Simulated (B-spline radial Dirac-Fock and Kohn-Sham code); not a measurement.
As⁺: photoemission with 2170 eV photons

System: arsenic as As⁺, [Ar] 3d10 4s2 4p2.

Input file task.json (cfg lists n, l and occupation; rrms is the nuclear radius in fm):

```json
{"items": [{
  "Z": 33,
  "q": 1,
  "cfg": [[1, 0, 2], [2, 0, 2], [2, 1, 6], [3, 0, 2], [3, 1, 6], [3, 2, 10], [4, 0, 2], [4, 1, 2]],
  "A": 75,
  "rrms": 4.0968,
  "do": ["binding", "quiet", "photo"],
  "hv": [37.7, 47.4, 87.5, 170.0, 236.0, 353.0, 481.0, 532.0, 725.0, 872.0, 892.0, 1340.0, 2170.0, 2560.0, 3560.0, 5130.0, 5240.0, 5310.0, 7490.0, 9410.0, 27900.0, 89200.0, 145000.0, 157000.0]
}]}
```

Launch: `python xray_run.py task.json out`

Level of theory: independent-particle photoionisation in a Dirac-Hartree-Slater potential with a Latter tail, all multipoles, thresholds from Dirac-Fock ΔSCF; a radial B-spline solver. The asymmetry parameter β is from the dipole term alone. Kinetic energies are from the vacuum level. Open shells are spread statistically over j, without multiplet splitting.

```tsv
subshell	electrons	binding (eV)	kinetic (eV)	σ (kb)	β
2s	2	1555.4	614.6	51.3	2.00
2p1/2	2	1379.3	790.7	72.3	1.43
2p3/2	4	1343.5	826.5	138	1.46
3s	2	228.0	1942.0	9.02	2.00
3p1/2	2	167.8	2002.2	7.83	1.49
3p3/2	4	162.8	2007.2	14.9	1.52
3d3/2	4	60.15	2109.9	2.71	0.95
3d5/2	6	59.46	2110.5	3.92	0.93
4s	2	27.26	2142.7	0.949	2.00
4p1/2	0.67	17.52	2152.5	0.179	1.49
4p3/2	1.33	17.20	2152.8	0.338	1.51
```

Branching ratios of the spin-orbit partners (statistical value in brackets): 2p 1.91 (2.00), 3p 1.90 (2.00), 3d 1.45 (1.50), 4p 1.88 (2.00).

Run: 6.8 s of CPU time on 1 thread of Neoverse-N1 (shared host), peak memory 0.38 GiB.

Values without a named source are computed, but for edge energies of neutral atoms, which are taken from tables.
